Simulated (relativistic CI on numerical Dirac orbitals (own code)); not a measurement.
Line list: Electric-dipole lines, Ra²²⁺

Calculated at this level of theory: Dirac-Coulomb-Breit CI, KLI orbitals optimised for each configuration, QED by a radiative potential, unscaled Slater integrals (own radial code, finite nucleus).

CI space (outside the closed core [Kr] 4d10): 4f14 5s2 5p4, 4f14 5s 5p5, 4f14 5s2 5p3 5d, 4f14 5p6, 4f14 5s 5p4 5d, 4f14 5s2 5p3 5f, 4f13 5s2 5p5, 4f14 5s 5p4 5f, 4f14 5s2 5p3 5g, 4f14 5p5 5d, 4f14 5s2 5p3 6s. Double excitations out of closed p, d and f shells are left out; levels of such configurations are missing from the list, as are those of other unlisted configurations, and high levels can miss mixing partners.

```tsv
λ vac (Å)	Lower	Upper	A (s⁻¹)	log gf	S velocity/length
83.729	4f14 5s2 5p4 3P_2 [1]	4f14 5s2 5p3 5d 3S°_1 [30]	1.19e+12	0.57	0.79
83.829	4f14 5s2 5p4 3P_2 [1]	4f14 5s2 5p3 5d 3P°_2 [29]	1.17e+12	0.79	0.81
83.893	4f14 5s2 5p4 3P_2 [1]	4f14 5s2 5p3 5d 3D°_3 [28]	1.16e+12	0.93	0.83
84.423	4f14 5s2 5p4 3P_1 [3]	4f14 5s2 5p3 5d 3P°_1 [52]	7.57e+11	0.38	0.81
84.552	4f14 5s2 5p4 1S_0 [2]	4f14 5s2 5p3 5d 1P°_1 [32]	1.07e+12	0.54	0.82
85.059	4f14 5s2 5p4 1D_2 [4]	4f14 5s2 5p3 5d 1F°_3 [56]	1.03e+12	0.89	0.84
97.423	4f14 5s2 5p3 5d 3F°_2 [5]	4f14 5s2 5p3 5f 3F_3 [81]	5.89e+11	0.77	0.87
98.997	4f14 5s2 5p3 5d 3F°_3 [8]	4f14 5s2 5p3 5f 3F_3 [81]	3.84e+11	0.60	0.86
99.331	4f14 5s2 5p3 5d 3F°_3 [8]	4f14 5s2 5p3 5f 1G_4 [79]	3.01e+11	0.60	0.95
101.70	4f14 5s2 5p3 5d 3G°_4 [20]	4f14 5s2 5p3 5f 1H_5 [122]	4.40e+11	0.88	1.05
102.31	4f14 5s2 5p3 5d 3F°_4 [10]	4f14 5s2 5p3 5f 3F_4 [83]	3.33e+11	0.67	0.91
103.75	4f14 5s2 5p3 5d 3F°_3 [8]	4f14 5s 5p4 5d 3F_4 [71]	2.18e+11	0.50	0.99
104.91	4f14 5s2 5p3 5d 3D°_3 [22]	4f14 5s2 5p3 5f 5F_4 [124]	4.44e+11	0.82	0.86
104.97	4f14 5s2 5p3 5d 3F°_4 [26]	4f14 5s2 5p3 5f 3G_5 [134]	4.51e+11	0.91	0.92
105.63	4f14 5s2 5p3 5d 3F°_3 [33]	4f14 5s2 5p3 5f 3G_4 [145]	5.19e+11	0.89	0.98
105.82	4f14 5s2 5p4 1D_2 [4]	4f14 5s 5p5 1P°_1 [39]	7.19e+11	0.56	0.85
106.15	4f14 5s2 5p3 5d 3F°_4 [10]	4f14 5s2 5p3 5f 3G_5 [78]	5.90e+11	1.04	0.96
106.35	4f14 5s2 5p3 5d 3D°_3 [12]	4f14 5s 5p4 5d 3D_3 [86]	3.34e+11	0.60	0.90
106.88	4f14 5s2 5p3 5d 5D°_4 [23]	4f14 5s2 5p3 5f 5F_5 [117]	5.29e+11	1.00	0.94
107.79	4f14 5s2 5p3 5d 3G°_5 [27]	4f14 5s2 5p3 5f 3H_6 [127]	4.58e+11	1.02	1.05
108.03	4f14 5s2 5p4 3P_1 [3]	4f14 5s2 5p3 5d 1D°_2 [38]	4.96e+11	0.64	0.77
108.66	4f14 5s2 5p4 3P_0 [11]	4f14 5s2 5p3 5d 3D°_1 [75]	9.00e+11	0.68	0.74
109.57	4f14 5s 5p5 3P°_2 [14]	4f14 5s 5p4 5d 3D_3 [86]	4.44e+11	0.75	0.79
110.17	4f14 5s2 5p3 5d 3D°_3 [12]	4f14 5s2 5p3 5f 3F_4 [83]	4.46e+11	0.86	1.03
110.58	4f14 5s2 5p4 1D_2 [4]	4f14 5s2 5p3 5d 1D°_2 [38]	3.50e+11	0.51	0.69
111.10	4f14 5s 5p5 1P°_1 [15]	4f14 5s 5p4 5d 3F_2 [88]	4.97e+11	0.66	0.80
111.70	4f14 5s2 5p4 3P_1 [3]	4f14 5s2 5p3 5d 3D°_1 [35]	3.82e+11	0.33	0.75
112.33	4f14 5s2 5p4 3P_2 [1]	4f14 5s 5p5 3P°_2 [14]	2.40e+11	0.36	0.91
113.10	4f14 5s2 5p4 1D_2 [4]	4f14 5s2 5p3 5d 1F°_3 [36]	4.31e+11	0.76	0.80
115.94	4f14 5s2 5p4 3P_2 [1]	4f14 5s2 5p3 5d 3D°_3 [12]	3.18e+11	0.65	0.81
```

Terms are leading LS components. Brackets give the number of a level in order of energy, since labels repeat. The list gives strong lines, with weight on those to low levels, among the lowest 200 of 278 levels, so that lines to higher ones, which can be the strongest, are missing. Levels whose partners in the same complex of configurations lie outside the list can be far off, and so can their lines. Rates are taken at the computed energies, electric ones in the length gauge. A velocity-to-length ratio far from 1 marks an uncertain rate.

At this charge energies of transitions that change n are usually good to better than 1 %, and those within a shell (Δn = 0) to a few per cent.

LS names give the leading component of a level, which can be under half, so a name can repeat, a term be missing and a line seem to break the LS rules.

Time and hardware: the calculation behind this took 1.1 s (wall time) on one thread of Arm Neoverse V1. The host was shared, so the time is rough.
